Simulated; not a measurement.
Basis-set extrapolation for CH8OSi2 (`[SiH3]CO[SiH3]`) (PBE0-D4/def2-TZVP geometry, frozen core, the Gaussian-basis code of the program). Multiplicity 1, RHF reference.

```tsv
	def2-TZVPP	def2-QZVPP
HF	-695.343686	-695.367997
MP2 correlation	-0.666372	-0.715246
CCSD(T) correlation	-0.746877	not run
```

Energies in hartree. Use E(X) = E(∞) + A·exp(−7.88·√X) for Hartree–Fock and E(X) = E(∞) + B·X^(−2.97) for correlation, with X = 3 and 4, and add CCSD(T) minus MP2 of the smaller set to the MP2 limit.

Q: What is the CCSD(T) energy at the basis-set limit?

A: HF limit: -695.367997 + (-0.024311) × 0.13774 = -695.37135. MP2 limit: -0.715246 + (-0.048874) × 0.74074 = -0.75145. Higher-order term: -0.746877 − (-0.666372) = -0.08051. Total: -696.20331 hartree, 70.7 kcal/mol below CCSD(T)/def2-TZVPP.

Wall times of runs on this molecule (12 atoms): PBE0-D4/def2-TZVPP single point, 2.5 s; PBE0-D4/def2-TZVP vibrational analysis, 1.8 min. They ran on 4 threads of Arm Neoverse V2. The hosts were shared, so the times are rough. The program was a development build.
